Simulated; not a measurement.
Values are calculated unless marked as measured or tabulated.
Species: neutral darmstadtium. Configuration: [Rn] 5f14 6d9 7s1 (a chosen configuration; the ground configuration is not known). Code: a radial shooting solver on a logarithmic mesh with Libxc functionals. Model: Dirac Kohn-Sham, PBE, spin-unpolarised, spherical densities, finite nucleus; open shells fill j = l - 1/2 first; Fermi nuclear charge, rms radius 6.05 fm (estimated from 0.836 A^(1/3) + 0.57 fm).

X-ray form factor f0, the Fourier transform of the density (f0(0) = 110):

sin(theta)/lambda (1/angstrom)  f0 (electrons)
0.05                                   108.575
0.1                                    104.821
0.15                                    99.805
0.2                                     94.416
0.25                                    89.135
0.3                                     84.156
0.4                                     75.253
0.5                                     67.670
0.6                                     61.228
0.8                                     51.102
1                                       43.738
1.25                                    37.085
1.5                                     32.064
2                                       24.257

Time and hardware: the calculation behind this took 0.24 s of wall time on one thread (processor not recorded).
